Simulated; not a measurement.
Reactions of CH₄Cl₂SSn, SMILES `[CH3][Sn]([SH])([Cl])[Cl]`.

Gas-phase electronic energies from the program, PBE0-D4/def2-TZVP geometries. CCSD(T)/CBS is the MP2 limit (def2-TZVPP, def2-QZVPP) plus CCSD(T) − MP2 in def2-TZVPP, frozen cores. This one scheme is used for every species. DFT in def2-TZVPP. No spin–orbit coupling; open shells (•) take unrestricted orbitals. def2 core potentials past Kr. For Sc, Sn, Te outer-core shells are correlated without core-valence functions, which leaves a few kJ/mol of doubt a bond. Scalar relativity is left out up to krypton. One conformer a species, not always the lowest.

```
                                                                                                         reaction  CCSD(T)/CBS(def2) (kcal/mol)
                                           `[CH3][Sn]([SH])([Cl])[Cl]` + CH₄ → `[CH3][Sn]([CH3])([Cl])[Cl]` + H₂S                          17.1
                                                   `[CH3][Sn]([SH])([Cl])[Cl]` → `[CH3]`• + `[SH][Sn]([Cl])[Cl]`•                          73.2
`[CH3][Sn]([SH])([Cl])[Cl]` + `C[O][Sc]([Cl])[O][SiH3]` → `C[O][Sn]([SH])([Cl])[Cl]` + `[CH3][Sc]([Cl])[O][SiH3]`                             ?
                       `[CH3][Sn]([SH])([Cl])[Cl]` + `O=C[Te][SiH3]` → `[SH][SnH]([Cl])[Cl]` + `CC(=O)[Te][SiH3]`                             ?
                                                             `[CH3][Sn]([SH])([Cl])[Cl]` → `CCl` + `[SH][Sn][Cl]`                             ?
                                            `[CH3][Sn]([SH])([Cl])[Cl]` + H₂O → `[CH3][Sn]([OH])([Cl])[Cl]` + H₂S                           8.9
                         `[CH3][Sn]([SH])([Cl])[Cl]` + `CCOC(F)(F)F` → `CC[O][Sn]([CH3])([Cl])[Cl]` + `FC(F)(F)S`                          19.9
                                                             `[CH3][Sn]([SH])([Cl])[Cl]` → `[Cl][Sn][Cl]` + CH₃SH                          20.8
                                            `[CH3][Sn]([SH])([Cl])[Cl]` + HCl → `[CH3][Sn]([Cl])([Cl])[Cl]` + H₂S                          -5.9
                                 `[CH3][Sn]([SH])([Cl])[Cl]` + `CC(C)C` → `[CH3][Sn]([CH3])([Cl])[Cl]` + `CC(C)S`                          17.0
```

(1) Fill in the missing values. (An estimate is asked.)

Largest T1 diagnostic: 0.016, for `O=C[Te][SiH3]`.

Results:

(1) The calculation gave: `[CH3][Sn]([SH])([Cl])[Cl]` + `C[O][Sc]([Cl])[O][SiH3]` → `C[O][Sn]([SH])([Cl])[Cl]` + `[CH3][Sc]([Cl])[O][SiH3]`: +43.4 kcal/mol; `[CH3][Sn]([SH])([Cl])[Cl]` + `O=C[Te][SiH3]` → `[SH][SnH]([Cl])[Cl]` + `CC(=O)[Te][SiH3]`: +4.4 kcal/mol; `[CH3][Sn]([SH])([Cl])[Cl]` → `CCl` + `[SH][Sn][Cl]`: +31.2 kcal/mol.

Wall times of runs on species here (2 to 15 atoms): PBE0-D4/def2-TZVPP single point (25 runs), 0.2 to 13 s each on 2 to 4 threads, plus one NVIDIA H100 GPU for 6 of the runs; MP2/def2-QZVPP single point (17 runs), 4.3 to 27 s each on 2 to 4 threads, plus one NVIDIA H100 GPU for 6 of the runs; CCSD(T)/def2-TZVPP single point (25 runs), 0.25 s to 5.8 min each on 2 to 4 threads, plus one NVIDIA H100 GPU for 7 of the runs; PBE0-D4/def2-TZVP vibrational analysis (22 runs), 0.8 s to 2.9 min each on 2 to 4 threads, plus one NVIDIA H100 GPU for 6 of the runs. They ran on various AMD EPYC, Arm Neoverse and Intel Xeon processors (where recorded). Some hosts and some GPUs were shared with other jobs. The program was a development build.
